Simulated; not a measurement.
## A barrier at the coupled-cluster level

Start structure (CH$_{5}$AlF$_{2}$O, singlet), relaxed at PBE0-D4/def2-TZVP:

```
10
angstrom
Al -1.5420 -0.0786 -0.1646
H -2.5046 -0.9060 0.7667
F -1.2864 -0.6598 -1.7050
F -1.4675 1.5783 -0.0374
H 0.4467 -1.3815 0.5958
O 0.2224 -0.4454 0.5696
C 1.3404 0.3246 0.0780
H 1.0186 1.3623 0.0973
H 2.1910 0.1790 0.7426
H 1.5813 0.0272 -0.9429
```

The step: AlHF₂ ([F][AlH][F]) + CH₄O ([CH3][OH]) → CH₃AlF₂O ([CH3][O][Al]([F])[F]) + H₂; bonds formed: H2–H5; dative contacts that become bonds: Al1–O6; bonds broken: Al1–H2, H5–O6. Program: an electronic-structure code. Basis: def2-TZVPP and def2-QZVPP. Cores are frozen in the correlated methods. Extrapolation: Hartree–Fock as exp(−7.88 √X), correlation as X^−2.97. Energies below are by CCSD(T) at an estimated basis limit (MP2 extrapolated from triple and quadruple zeta, plus CCSD(T) − MP2 in triple zeta).

(1) What are the electronic barrier and the energy of the step, from the start structure to the end structure? (Judge from chemistry; the value comes from the calculation.)

T1 diagnostic: at most 0.013.

Answers

(1) By the calculation: Barrier 23.39 kcal/mol; step energy 1.17 kcal/mol (uphill); reverse barrier, their difference, 22.22 kcal/mol. Barrier and step energy count from the start structure, the reverse barrier from the end structure.

The saddle point: One imaginary mode of 1195i cm⁻¹.
```
  pair  start (Å)  saddle (Å)  end (Å)
Al1–O6       1.95        1.80     1.67
 H2–H5       2.99        1.05     0.76
Al1–H2       1.57        1.75     2.21
 H5–O6       0.96        1.25     2.63
```

Zero-point energy (harmonic, PBE0-D4): ZPE is 41.82 kcal/mol at the start and 38.99 kcal/mol at the saddle, so the barrier goes from 23.39 to 20.56 kcal/mol.

The step is the kind of ligand exchange by which a precursor binds to a hydroxyl group, or is hydrolysed, in atomic layer deposition of oxides.

Labels in which every atom is bracketed show which atoms are joined, not bond orders.

For scale, one of the runs: CCSD(T)/def2-TZVPP, 236 basis functions, launched by `dft run in.yaml --threads 4 --pin off --events-out ev --progress --plain --max-ram 9574MiB`. Hardware: 4 CPU threads of an Arm Neoverse N1, shared host. Wall time 3.5 min; peak host memory 4.6 GiB.
